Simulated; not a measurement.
A set of 12 reactions (substitution), with CCSD(T)/CBS values in kJ/mol:

```json
{"reaction": "`C[CH](O)[GaH2]` + `O[SiH2][GeH3]` → `C[CH]([GaH2])O[SiH2][GeH3]` + H₂O", "ΔE": "-9.5"}
{"reaction": "`O[CH2][SnH2][Cl]` + `OB[SiH3]` → `OCOB[SiH3]` + `[Cl][SnH3]`", "ΔE": "23.5"}
{"reaction": "`C[S][GaH][Cl]` + `O[SiH2]N[SiH2]Cl` → `CN([SiH2]O)[SiH2]Cl` + `[SH][GaH][Cl]`", "ΔE": "34.7"}
{"reaction": "`CNC=O` + `CNBN` → `CN(C)BN` + `NC=O`", "ΔE": "1.8"}
{"reaction": "`BOC(=C)[SiH3]` + `[NH2][AlH2]` → `C=C([SiH3])[NH][AlH2]` + `BO`", "ΔE": "-24.1"}
{"reaction": "`C[SiH]1CCO1` + `BNC` → `BN(C)C` + `C1C[SiH2]O1`", "ΔE": "73.3"}
{"reaction": "`CB(F)F` + `[SiH3]O[SiH2]S` → `CS[SiH2]O[SiH3]` + `FBF`", "ΔE": "65.4"}
{"reaction": "`C=C(C)C(=O)Cl` + `[SH][GeH2][Cl]` → `C[S][GeH2][Cl]` + `C=CC(=O)Cl`", "ΔE": "19.4"}
{"reaction": "`C=C(CC)C(=O)O` + `N[SiH](N)O` → `CO[SiH](N)N` + `C=C(C)C(=O)O`", "ΔE": "60.2"}
{"reaction": "`[OH][AlH][CH2]Br` + HI → `BrCI` + `[OH][AlH2]`", "ΔE": "65.7"}
{"reaction": "`C[CH](O)[GaH2]` + NH₃ → `C[CH](N)[GaH2]` + H₂O", "ΔE": "-11.5"}
{"reaction": "`O=CCCl` + `OCF` → `O=CCOCF` + HCl", "ΔE": "12.4"}
```

Computed with an electronic-structure code on PBE0-D4/def2-TZVP structures; ΔE is electronic, products minus reactants. CCSD(T)/CBS adds triple-zeta CCSD(T) − MP2 to the extrapolated MP2 energy (def2 sets, frozen cores). This one scheme is used for every species. DFT in def2-TZVPP. B3LYP here is the variant with VWN-RPA as its local correlation; programs differ in this. Elements past krypton have def2 core potentials. For Br, Ga, Ge, I, Sn outer-core shells are correlated without core-valence functions, which leaves a few kJ/mol of doubt a bond. Scalar relativity is left out up to krypton. Each species was taken in one conformer, which may not be the lowest. Close contacts that the SMILES don't draw, and that count in the energies: Ga···O 2.32 Å in `C[CH](O)[GaH2]`; O···Ga 2.40 Å in `C[CH]([GaH2])O[SiH2][GeH3]`; Br···Al 2.72 Å in `[OH][AlH][CH2]Br`; Ga···N 2.54 Å in `C[CH](N)[GaH2]`.

Question: Give the mean, mean absolute and largest difference (level minus CCSD(T)/CBS, kJ/mol) for: r2SCAN-D4, B3LYP-D4, ωB97X-V, ωB97M-V, r2SCAN, PBE0, HF/def2-TZVPP, MP2/def2-TZVPP, SCS-MP2/def2-TZVPP, CCSD(T)/def2-TZVPP, MP2/def2-QZVPP, SCS-MP2/def2-QZVPP, HF/CBS(def2), CCSD/CBS(def2). (Estimate.)

Answer: The calculation gave: 
| level | mean | mean absolute | largest |
| --- | --- | --- | --- |
| r2SCAN-D4 | 1.4 | 5.2 | -11.2 |
| B3LYP-D4 | -2.1 | 3.1 | -10.8 |
| ωB97X-V | -0.6 | 4.5 | -12.7 |
| ωB97M-V | 0.7 | 4.3 | -9.7 |
| r2SCAN | 2.1 | 5.5 | 13.2 |
| PBE0 | 2.1 | 4.4 | 13.7 |
| HF/def2-TZVPP | 0.4 | 7.4 | -18.2 |
| MP2/def2-TZVPP | -0.5 | 1.8 | -6.4 |
| SCS-MP2/def2-TZVPP | -1.1 | 2.5 | 4.9 |
| CCSD(T)/def2-TZVPP | -0.5 | 3.3 | -7.7 |
| MP2/def2-QZVPP | -0.2 | 2.9 | -5.7 |
| SCS-MP2/def2-QZVPP | -0.7 | 1.8 | -6.8 |
| HF/CBS(def2) | 0.3 | 7.1 | -17.4 |
| CCSD/CBS(def2) | 0.5 | 0.8 | 2.5 |

The largest T1 diagnostic in the set is 0.016, for `NC=O` (customary mark 0.02).

CCSD(T)/CBS is a level of theory with its own doubt, and the functionals carry their triple-zeta basis error, so these figures describe this set and don't rank the functionals.

Wall-clock times of runs on species here (2 to 17 atoms): PBE0-D4/def2-TZVPP single point (46 runs), 0.2 to 15 s each on 2 to 4 threads, plus one NVIDIA H100 GPU for 4 of the runs; B3LYP-D4/def2-TZVPP single point (46 runs), 0.25 to 16 s each on 2 to 4 threads, plus one NVIDIA H100 GPU for 4 of the runs; B97M-V/def2-TZVPP single point (36 runs), 0.55 to 20 s each on 2 to 4 threads, plus one NVIDIA H100 GPU for 2 of the runs; CCSD(T)/def2-QZVPP single point (9 runs), 0.95 to 77 s each on 2 threads, plus one NVIDIA H100 GPU for one of the runs; PBE0-D4/def2-TZVP relaxation (46 runs), 0.65 s to 3.6 min each on 2 to 4 threads, plus one NVIDIA H100 GPU for 6 of the runs; PBE0-D4/def2-TZVP vibrational analysis (35 runs), 0.8 s to 5 min each on 2 to 4 threads, plus one NVIDIA H100 GPU for 3 of the runs. They ran on various AMD EPYC, Arm Neoverse and Intel Xeon processors (where recorded). Some hosts and some GPUs were shared, and the program was a development build.
